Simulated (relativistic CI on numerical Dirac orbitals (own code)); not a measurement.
## Crystal-field levels of Pa³⁺, 5f2

Calculated by Dirac-Coulomb-Breit CI, separate exchange-only KLI orbitals for each configuration, model QED, valence Slater integrals scaled by 0.8, one configuration in a parametric crystal field (own radial code).

Field parameters in Wybourne normalisation. The field is a parameter set, without covalency.

S is read from ⟨S²⟩ = S(S + 1).

Levels (cm⁻¹, degeneracy): 0 (1), 169 (1), 1113 (2), 1467 (1), 1629 (1), 1725 (2), 2030 (1), 4247 (2), 4323 (1), 5252 (1), 5310 (1), 5517 (2).

Task: Which field gives this pattern?
A. D4h, B20 = 3430, B40 = 5000, B44 = -3580, B60 = 1930, B64 = -520 cm⁻¹
B. D4h, B20 = 3560, B40 = 2220, B44 = 3120, B60 = 210, B64 = -2110 cm⁻¹
C. D4h, B20 = 3770, B40 = 1080, B44 = 1610, B60 = -1190, B64 = 1500 cm⁻¹

Result: B. D4h, B20 = 3560, B40 = 2220, B44 = 3120, B60 = 210, B64 = -2110 cm⁻¹, ground level with S = 0.95.
